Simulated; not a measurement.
NiH2(CNMe)2 (C4H8N2Ni). The state is a singlet with charge 0. Geometry PBE0-D4/def2-SVP, basis def2-TZVP.

```tsv
run	HOMO (eV)	LUMO (eV)
A	-3.83	-1.17
B	-5.41	-0.36
C	-3.93	-1.30
D	-6.72	0.70
E	-4.00	-1.13
```

In the singlet, H8 and H9 lie 0.91 Å apart (atoms count from 1), so these atoms are partly bonded to each other. No other spin state of charge 0 was run. Another isomer (singlet) lies 0.59 eV lower at PBE0-D4/def2-TZVP; other spin states weren't run for this one.

Problem. The runs used BLYP, CAM-B3LYP, PBE, PBE0, r2SCAN. Estimate which is which.

Solution. A BLYP (0 % exact exchange); B PBE0 (25 % exact exchange); C PBE (0 % exact exchange); D CAM-B3LYP (range-separated); E r2SCAN (0 % exact exchange). Exact exchange lowers occupied and raises empty levels; among semilocal functionals meta-GGAs tend to open the gap a little, and such runs are hard to tell apart. The gap grows from 2.64 eV (PBE) to 7.43 eV (CAM-B3LYP). The restricted singlet is unstable towards broken spin symmetry in Hartree–Fock (as tested in another run); at BLYP-D4/def2-TZVP, PBE0-D4/def2-TZVP, PBE-D4/def2-TZVP, CAM-B3LYP-D4/def2-TZVP and others this wasn't settled.

Timing: 5 timed runs behind this (inputs of 15 atoms) took 4 to 9 s of wall time each (median 8 s), on 4 threads of Arm Neoverse V1. Of these: BLYP-D4/def2-TZVP single point, 4 s; PBE0-D4/def2-TZVP single point, 9 s. Each time covers all that its run computed. The hosts were shared, so the times are rough. The program was a development build.
